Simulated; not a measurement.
Results of a calculation; reference values are marked as such.
Ga4+, 27 electrons, occupied as [Ne] 3s2 3p5.75 3d9 4d0.25 (fractional occupations, a model configuration).

Level of theory: scalar-relativistic Kohn-Sham, exchange-only B88, spin-unpolarised, spherical densities, point nucleus (a radial shooting solver on a logarithmic mesh with Libxc functionals).

Energy parts (hartree):
total: -1937.27952
kinetic: 1971.60465
electron-nucleus: -4609.82259
Hartree: 773.59512
exchange: -72.65670

Orbitals (lengths in bohr, moments of r in powers of bohr):
orbital  occ.  eigenvalue (hartree)   <1/r>       <r^4>
1s          2             -378.3947   31.30  0.00002598
2s          2             -48.70918   6.846    0.005431
2p          6             -42.71382   6.717    0.004000
3s          2              -7.65790   2.205      0.3702
3p       5.75              -5.83926   2.059      0.4718
3d          9              -2.86562   1.748       1.026
4d       0.25              -0.94932  0.4819       110.7

The highest occupied level is 4d at -25.832 eV. The density falls to 0.001 e/bohr^3 at r = 2.91 bohr.

The calculation behind this took 0.08 s on one thread (processor not recorded).
